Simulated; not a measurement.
The numbers below are computed, except where a source is named.
All-electron atom: the silicon ion Si3+ in [He] 2s2 2p5.75 3s1.25 (fractional occupations, a model configuration). Code: a radial shooting solver on a logarithmic mesh with Libxc functionals. Model: Dirac Kohn-Sham, PBEsol, spin-unpolarised, spherical densities, point nucleus; open shells fill j = l - 1/2 first.

Normalised radial functions P(r) = r R(r) (large component), r in bohr:

```
   r/bohr * 1s1/2, o 2p1/2, + 3s1/2 (the largest magnitude, 2.69, reaches the edge; | marks zero, & curves that meet)
 0.008171                             o+      *
 0.009213                             o+      *
  0.01031                             o+       *
  0.01162                             o+        *
   0.0131                             o+         *
  0.01465                             o+          *
  0.01652                             o+           *
  0.01863                             o+             *
  0.02083                             o+              *
  0.02349                             o +              *
  0.02649                             |o+                *
  0.02986                             |o+                 *
   0.0334                             |o+                  *
  0.03766                             |o+                    *
  0.04246                             |o+                     *
   0.0475                             |o+                      *
  0.05355                             | &                       *
  0.06038                             | &                        *
  0.06753                             | +o                       *
  0.07614                             | +o                       *
  0.08585                             | + o                      *
   0.0968                             | + o                     *
   0.1083                             |+   o                   *
   0.1221                             |+    o                *
   0.1376                             +      o             *
    0.154                             +       o          *
   0.1736                            +|        o      *
   0.1957                           + |         o   *
   0.2189                           + |          &
   0.2468                          +  |        *  o
   0.2783                          +  |      *    o
   0.3138                         +   |    *       o
   0.3509                         +   |  *         o
   0.3957                         +   | *          o
   0.4461                         +   |*           o
    0.499                          +  |*           o
   0.5626                           + *           o
   0.6344                            +*          o
   0.7096                             &        o
      0.8                             * +     o
    0.902                             *  +  o
    1.017                             *    &
    1.138                             *   o +
    1.283                             *  o   +
    1.446                             * o     +
    1.617                             *o      +
    1.824                             *o      +
    2.056                             &      +
      2.3                             &     +
    2.593                             &    +
    2.924                             &   +
    3.297                             & +
    3.687                             & +
    4.157                             &+
    4.687                             &
    5.243                             &
    5.911                             &
```

1s1/2: eigenvalue -1827.2 eV, 0 radial nodes, <r> = 0.111 bohr, 90 % of the charge inside 0.199 bohr. 2p1/2: eigenvalue -137.34 eV, 0 radial nodes, <r> = 0.527 bohr, 90 % of the charge inside 0.883 bohr. 3s1/2: eigenvalue -40.551 eV, 2 radial nodes at r = 0.149, 0.704 bohr, <r> = 1.82 bohr, 90 % of the charge inside 2.69 bohr.

Timing: the calculation behind this needed 0.06 s of wall time on one thread (processor not recorded).
